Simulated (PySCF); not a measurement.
PtCpMe(PH3), C₆H₁₁PPt (singlet state).
Z-matrix (Å and degrees, PBE0-D3(BJ)/def2-SVP geometry), rows numbered from 1:
```
Pt
C   1  2.4095
C   2  1.4179  1   69.59
C   3  1.4269  1   69.02  2   114.66
C   4  1.4508  1   80.91  3   111.70
C   5  1.3931  1   77.41  4   117.27
H   2  1.0897  1  122.91  3   119.84
H   3  1.0883  1  117.87  2  -124.38
H   4  1.0901  1  119.31  3  -122.65
H   5  1.0889  1  121.76  4  -117.09
H   6  1.0893  1  124.68  2   118.40
C   1  2.0615  2  157.70  3    34.26
H  12  1.1015  1  112.13  2  -119.63
H  12  1.1026  1  111.49  2   118.46
H  12  1.1003  1  108.42  2    -0.60
P   1  2.1941  2  113.86  3  -137.33
H  16  1.4229  1  119.95  2    50.09
H  16  1.4240  1  120.12  2   -70.15
H  16  1.4200  1  117.73  2   170.02
```

Computed, not measured: PySCF 2.14.0, PBE0-D3(BJ)/def2-SVP geometry optimisation, gas phase, def2 core potentials past Kr.

Take the most abundant isotopes and a rigid rotor. The values belong to one conformer.

(1) What are A, B and C (GHz)?

(2) What kind of rotor is it?

(3) What does the inertial defect say?

(4) Give the coordinates in the principal-axis frame, origin at the centre of mass.

(5) Which lines would a microwave search look for?

(6) Estimate the classical rotational partition function at 50 K, 200 K and 298.15 K.

## Answers

(1) Ia = 216.48, Ib = 484.05, Ic = 574.58 u·Å²; 505379 MHz·u·Å²/I gives 2335, 1044 and 879.6 MHz, that is A = 2.3346, B = 1.0441, C = 0.8796 GHz.

(2) An asymmetric top. Ray's parameter κ = (2B − A − C)/(A − C) = -0.774; −1 is the prolate and +1 the oblate limit.

(3) Not planar: Δ = Ic − Ia − Ib = -125.94 u·Å². For a rigid frame Δ = −2 Σ m c², so Σ m c² = 62.97 u·Å² lies off the ab plane: 17.42 from hydrogen and 45.55 from heavier atoms. The atom farthest from that plane is 2.29 Å away.

(4) The sense of each axis is arbitrary; atoms in the order of the calculation.
```
atom  mass (u)   a (Å)   b (Å)   c (Å)
 Pt1   194.965   0.161   0.105  -0.034
  C2    12.000  -1.685  -1.401  -0.392
  C3    12.000  -1.826  -0.245  -1.201
  C4    12.000  -1.944   0.866  -0.314
  C5    12.000  -2.064   0.353   1.038
  C6    12.000  -1.905  -1.030   0.983
  H7     1.008  -1.556  -2.419  -0.760
  H8     1.008  -1.792  -0.202  -2.288
  H9     1.008  -2.101   1.903  -0.613
 H10     1.008  -2.205   0.958   1.932
 H11     1.008  -1.883  -1.710   1.834
 C12    12.000   1.144   1.908   0.143
 H13     1.008   1.952   2.015  -0.597
 H14     1.008   1.574   2.037   1.151
 H15     1.008   0.419   2.718  -0.028
 P16    30.974   2.111  -0.893   0.082
 H17     1.008   2.495  -1.821  -0.927
 H18     1.008   2.433  -1.704   1.206
 H19     1.008   3.273  -0.076   0.074
```

(5) The dipole components are |μa| = 2.04 D, |μb| = 1.44 D, |μc| = 0.16 D. The squared components, which scale the intensities, stand as 1.00 : 0.50 : 0.01 (a : b : c). Some lines, for components of 0.1 D or more:

| type | branch | J(Ka,Kc) | MHz | lower level (cm⁻¹) |
| --- | --- | --- | --- | --- |
| c | Q | 2(1,2) ← 2(0,2) | 1141 | 0.192 |
| b | Q | 1(1,0) ← 1(0,1) | 1455 | 0.064 |
| b | Q | 2(1,1) ← 2(0,2) | 1634 | 0.192 |
| c | Q | 3(2,2) ← 3(1,2) | 3634 | 0.447 |
| a | R | 2(1,1) ← 1(1,0) | 4012 | 0.113 |
| b | Q | 2(2,1) ← 2(1,2) | 4365 | 0.230 |
| b | R | 3(0,3) ← 2(1,2) | 4572 | 0.230 |
| b | R | 2(1,2) ← 1(0,1) | 4973 | 0.064 |
| a | R | 3(2,1) ← 2(2,0) | 5829 | 0.376 |
| b | Q | 3(3,0) ← 3(2,1) | 6801 | 0.571 |
| b | R | 2(2,1) ← 1(1,0) | 7883 | 0.113 |
| c | R | 2(2,1) ← 1(1,1) | 8048 | 0.107 |
| b | R | 3(2,2) ← 2(1,1) | 9642 | 0.247 |
| b | R | 3(2,1) ← 2(1,2) | 10209 | 0.230 |
| b | R | 3(3,1) ← 2(2,0) | 12629 | 0.376 |

(6) Point group C1, symmetry number σ = 1; q = (√π/σ)·√((kT/h)³/(ABC)), k/h = 20836.6 MHz/K: 40700 at 50 K, 326000 at 200 K, 593000 at 298.15 K.

PBE0-D3(BJ)/def2-SVP frequencies: not computed here. No vibrational averaging or centrifugal distortion is included, and the geometry carries the error of its method. A rigid rotor knows nothing of internal rotation, which can split or shift real lines.

The PBE0-D3(BJ)/def2-SVP geometry optimisation behind this (19 atoms in its input) took 7.2 min of wall time on one thread of Arm Neoverse V1, with a peak memory of 0.87 GiB. The host was shared with other jobs, which can slow a run.
